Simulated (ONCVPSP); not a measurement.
**Ir ONCV: all-electron and pseudo phase curves**

ONCVPSP 4.0.1 input, shortened (lines: element, Z, core and valence counts, functional; n l f; lmax; l rc ep ncon nbas qcut; lloc lpopt rc5 dvloc0; l nproj debl; icmod fcfact rcfact), Wu-Cohen, scalar-relativistic:

```
  Ir 77.00   10    4  -118130      upf
    1    0    2.00
    2    0    2.00
    2    1    6.00
    3    0    2.00
    3    1    6.00
    3    2   10.00
    4    0    2.00
    4    1    6.00
    4    2   10.00
    4    3   14.00
    5    0    2.00
    5    1    6.00
    5    2    7.00
    6    0    2.00
    2
    0    1.50    0.00    5    9    7.40
    1    1.05    0.00    3    7    8.50
    2    1.75    0.00    4    8    8.00
    4    5    0.85    4.00
    0    2    2.30
    1    2    1.10
    2    2    2.75
    0    0.00    0.00
```

In the p channel the program set the typed energies aside and used -2.011, 0.250 Ha.

The phase is arctan(r·R′/R) of the radial function R(r), unwrapped; energies in Ha, scanned from -5 to 5 Ha. A pole is an energy at which the radial function vanishes at the test radius. The pseudo phase is shifted by a multiple of π to meet the all-electron one at the reference energy, and phase errors are pseudo minus all-electron; the curves can meet again beyond the range given. Levels narrower than the energy grid can be missing from the lists of poles. Where the grid stepped over a known ghost or core level, its pole and its step of π were put in at the level’s energy.

```csv
channel,radius (bohr),reference energy (Ha),"poles, all-electron","poles, pseudo",unbroken range about the reference energy with phases within 0.05 rad,phase error 1 Ha above the reference energy (rad)
s,1.52,-0.23,-2.94,"-2.94, -2.24",above -2.2,+0.000
p,1.06,-2.01,none,none,the whole range,+0.000
d,1.78,-0.26,0.96,0.96,the whole range,-0.000
```

Note: ghosts flagged at negative energy: s at -61.0 eV; GHOST(+) flagged for p at 267.0 eV. A true bound ghost makes a file unfit for plane-wave use.

Phases in the p channel:

```csv
E (Ha),all-electron,pseudo
-4.96,0.501,0.499
-4.48,0.288,0.286
-4.00,0.027,0.026
-3.52,-0.256,-0.257
-3.04,-0.521,-0.521
-2.56,-0.739,-0.739
-2.08,-0.908,-0.908
-1.60,-1.036,-1.036
-1.12,-1.134,-1.134
-0.64,-1.211,-1.210
-0.16,-1.271,-1.271
0.32,-1.320,-1.320
0.80,-1.361,-1.361
1.28,-1.396,-1.396
1.76,-1.425,-1.425
2.24,-1.451,-1.451
2.72,-1.474,-1.474
3.20,-1.494,-1.495
3.68,-1.513,-1.514
4.16,-1.530,-1.532
4.64,-1.546,-1.549
```

The ONCVPSP run behind this took 5.9 s (wall time) on one thread (processor not recorded).
